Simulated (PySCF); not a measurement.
[RuCp(CO)3]+, C8H5O3Ru (charge +1 and singlet state).
Bonds: Ru1–C2, Ru1–C3, Ru1–C4, Ru1–C5, Ru1–C6, Ru1–C12, Ru1–C14, Ru1–C16, C2–C3, C2–C6, C3–C4, C4–C5, C5–C6, C12–O13, C14–O15, C16–O17. Hydrogens: H7 on C2; H8 on C3; H9 on C4; H10 on C5; H11 on C6.

Computed, not measured: PySCF 2.14.0, PBE0-D3(BJ)/def2-SVP geometry optimisation, gas phase, def2 core potentials past Kr.

Task: Give the optimised bond lengths and angles.

Result: 
```json
{"bond": "Ru1–C2, Ru1–C4, Ru1–C5", "length (bohr)": "4.222"}
{"bond": "Ru1–C3, Ru1–C6", "length (bohr)": "4.238"}
{"bond": "Ru1–C12, Ru1–C14, Ru1–C16", "length (bohr)": "3.615"}
{"bond": "C2–C3, C2–C6", "length (bohr)": "2.706"}
{"bond": "C2–H7 and 4 like bonds", "length (bohr)": "2.060"}
{"bond": "C3–C4, C5–C6", "length (bohr)": "2.683"}
{"bond": "C4–C5", "length (bohr)": "2.720"}
{"bond": "C12–O13, C14–O15, C16–O17", "length (bohr)": "2.139"}
```

Bonds in one row agree within 0.02 bohr and their mean is given. A selection of angles:
```json
{"angle": "C2–Ru1–C3", "degrees": "37.3"}
{"angle": "C2–Ru1–C4", "degrees": "62.5"}
{"angle": "C2–Ru1–C12", "degrees": "156.9"}
{"angle": "C2–Ru1–C14", "degrees": "105.6"}
{"angle": "C2–Ru1–C16", "degrees": "102.1"}
{"angle": "C3–Ru1–C12", "degrees": "129.4"}
{"angle": "C3–Ru1–C14", "degrees": "91.7"}
{"angle": "C3–Ru1–C16", "degrees": "137.9"}
{"angle": "C4–Ru1–C12", "degrees": "97.0"}
{"angle": "C4–Ru1–C14", "degrees": "113.0"}
{"angle": "C4–Ru1–C16", "degrees": "153.2"}
{"angle": "C5–Ru1–C12", "degrees": "95.1"}
{"angle": "C5–Ru1–C14", "degrees": "150.4"}
{"angle": "C5–Ru1–C16", "degrees": "116.7"}
{"angle": "C6–Ru1–C12", "degrees": "125.3"}
{"angle": "C6–Ru1–C14", "degrees": "142.5"}
{"angle": "C12–Ru1–C14", "degrees": "91.7"}
{"angle": "Ru1–C2–C3", "degrees": "71.9"}
{"angle": "Ru1–C2–H7", "degrees": "125.1"}
{"angle": "C3–C2–C6", "degrees": "107.4"}
{"angle": "C3–C2–H7", "degrees": "126.3"}
{"angle": "Ru1–C3–H8", "degrees": "123.4"}
{"angle": "C2–C3–C4", "degrees": "108.6"}
{"angle": "Ru1–C12–O13", "degrees": "177.5"}
```

Torsions: C2–Ru1–C4–C3 -37° (synclinal); C2–Ru1–C5–C4 -80° (synclinal). The mirror-image conformer, all signs reversed, is as good.

The C–C distances run from 1.418 Å (C5–C6) to 1.439 Å (C4–C5), a spread of 0.021 Å. Ru1 (ruthenium bonded to 8 C) has angles from 36.9° to 156.9°. All 3 C–O bonds measure 1.132 Å. The C–Ru distances run from 1.911 Å (Ru1–C14) to 2.243 Å (Ru1–C3), a spread of 0.332 Å.

Point group: near Cs, missed by 0.21 Å at most; the miss may be what the optimiser left on a soft mode. Stationary, but not proved a minimum.

The PBE0-D3(BJ)/def2-SVP geometry optimisation behind this (17 atoms in its input) took 8.6 min of wall time on one thread of Arm Neoverse V1, with a peak memory of 1.1 GiB. The host was shared, so the time is rough.
